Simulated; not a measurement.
C2H6BFSi can be A, `B/C=C(\F)[SiH3]`, or B, `B[Si@@H]1C[C@H]1F`.

Computed with an electronic-structure code on PBE0-D4/def2-TZVP structures; ΔE is electronic, products minus reactants. CCSD(T)/CBS adds triple-zeta CCSD(T) − MP2 to the extrapolated MP2 energy (def2 sets, frozen cores). Functionals use def2-TZVPP.

Which is lower in electronic energy at CCSD(T)/CBS, and by how much? (Estimate.)

The program gave: A, by 20.5 kcal/mol.

Give E(B) − E(A) in kcal/mol with MP2/def2-TZVPP, PBE0-D4, PBE-D4, CCSD(T)/def2-TZVPP, r2SCAN-D4, HF/def2-TZVPP, B2PLYP. (Estimate.)

Computed: MP2/def2-TZVPP 20.6, PBE0-D4 15.5, PBE-D4 14.0, CCSD(T)/def2-TZVPP 20.9, r2SCAN-D4 16.6, HF/def2-TZVPP 32.0, B2PLYP 22.2. None reverses the order clearly.

Largest T1 diagnostic: 0.017.

From PBE to PBE0 (25 % exact exchange), in def2-TZVPP and without D4, E(B) − E(A) moves by +1.5 kcal/mol. In def2-TZVPP, CCSD(T) changes the Hartree–Fock value by −11.0 kcal/mol (the triples alone add −1.1 kcal/mol) and MP2 changes it by −11.4 kcal/mol.

Wall-clock times of runs on species here (11 atoms): PBE-D4/def2-TZVPP single point (2 runs), 2.6 to 2.7 s each; CCSD(T)/def2-TZVPP single point (2 runs), 92 s to 2.3 min each. They ran on 4 threads of Arm Neoverse V1 or Intel Xeon Platinum 8259CL. The hosts were shared, so the times are rough. The program was a development build.
